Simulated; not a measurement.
Calculated with an electronic-structure code (gas phase, PBE0-D4/def2-TZVP geometries, no zero-point term in ΔE). CCSD(T)/CBS is the MP2 limit (def2-TZVPP, def2-QZVPP) plus CCSD(T) − MP2 in def2-TZVPP, frozen cores. DFT in def2-TZVPP. def2 core potentials past Kr. For Sn outer-core shells are correlated without core-valence functions, which leaves a few kJ/mol of doubt a bond. One conformer a species, not always the lowest.

Reaction (redistribution): `F[Si](Cl)(Cl)O[SiH3]` + `C[S][Sn][F]` → `CS[Si](F)(Cl)Cl` + `[F][Sn][O][SiH3]`

```tsv
level	ΔE (kJ/mol)
LDA (SPW92)	77.2
CCSD(T)/def2-SVP	70.5
MP2/def2-TZVPP	70.7
CCSD/def2-TZVPP	77.2
```

(1) What does CCSD(T)/CBS give? (An estimate is asked.)

Largest T1 diagnostic among the species: 0.016.

## Answers

(1) The calculation gave: +72.7 kJ/mol. The listed levels differ from it by 4.5, -2.2, -2.0, 4.5 kJ/mol.

From r2SCAN to r2SCAN0 (25 % exact exchange), in def2-TZVPP and without D4, ΔE moves by +4.8 kJ/mol. Leaving LDA and LC-ωPBE aside and taking each functional with its dispersion term where it has one, the values, not all of them listed here, spread over 21.1 kJ/mol, from revPBE-D4 to BHLYP-D4. LDA lies +8.7 kJ/mol from PBE without D4.

CCSD(T)/CBS has its own doubt, a few kJ/mol and more with outer-core shells, so smaller differences from it don't rank the levels.

Wall times of runs on species here (7 to 9 atoms): revPBE-D4/def2-TZVPP single point (4 runs), 2.5 to 4.2 s each on 2 to 4 threads; CCSD(T)/def2-TZVPP single point (4 runs), 12 s to 4.4 min each on 2 to 4 threads, plus one NVIDIA H100 GPU for one of the runs. They ran on Arm Neoverse V1 or Arm Neoverse V2 (where recorded). Some hosts and some GPUs were shared, so the times are rough. The program was a development build.
